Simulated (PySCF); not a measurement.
CH2NO, charge -1, singlet, geometry from GFN2-xTB (a state made from the parent by changing its charge).

Input for PySCF:
```python
from pyscf import gto, scf
import numpy

mol = gto.M(
    atom='''
N     0.894618   -0.770007   -0.053852
C    -0.274141   -0.220657    0.049682
O    -0.643587    0.970864    0.008445
H     1.606458   -0.039875   -0.194280
H    -1.075245   -1.013047    0.205591
''',
    basis='6-311++g**',
    charge=-1,
    spin=0,
    verbose=4,
)
print('smallest overlap eigenvalue', numpy.linalg.eigvalsh(mol.intor('int1e_ovlp'))[0])

mf = scf.RHF(mol)
mf = mf.density_fit(auxbasis='def2-universal-jkfit')
mf.kernel()
mf.analyze()
```

What is the computed total energy (DF-HF/6-311++G** (PySCF))?

-168.3887 Eh

Give the HOMO-LUMO gap at the level DF-HF/6-311++G**.

8.68 eV

Predict the HOMO energy from DF-HF/6-311++G**.

-3.71 eV

Give the number of basis functions at the level DF-HF/6-311++G**.

80
